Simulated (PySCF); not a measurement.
PySCF was given this input:
```python
from pyscf import gto, scf, dft

mol = gto.M(
    atom='''
C     1.83324331    0.13638099    0.35090210
C     0.42691443    0.30654220   -0.21207806
O    -0.28124422    1.34971891    0.43155499
C    -0.38814764   -0.99223231   -0.10847029
O    -1.67642873   -0.82208827   -0.63781928
H     2.36667096    1.08275455    0.30757844
H     1.78849069   -0.19345144    1.38820166
H     2.38133734   -0.60316406   -0.22521041
H     0.47213216    0.61355869   -1.26229834
H    -0.25594914    1.19385292    1.38370519
H     0.09000513   -1.79465989   -0.67338889
H    -0.44945832   -1.29548663    0.95090902
H    -1.96390590    0.07140544   -0.40150486
''',
    basis='3-21g',
    verbose=4,
)

mf = dft.RKS(mol)
mf.xc = 'pbe'
mf = mf.density_fit(auxbasis='def2-universal-jkfit')
mf.kernel()
```

**Question.** What Mulliken (on the basis functions themselves) charges in atom order does DF-PBE/3-21G run with PySCF give?

**Answer.** C1 -0.63, C2 -0.07, O3 -0.53, C4 -0.13, O5 -0.55, H6 0.23, H7 0.20, H8 0.21, H9 0.24, H10 0.34, H11 0.21, H12 0.16, H13 0.34

**Question.** What number of basis functions does DF-PBE/3-21G give?

**Answer.** 61

**Question.** Give the nuclear repulsion energy at the level DF-PBE/3-21G.

**Answer.** 195.3282 Eh
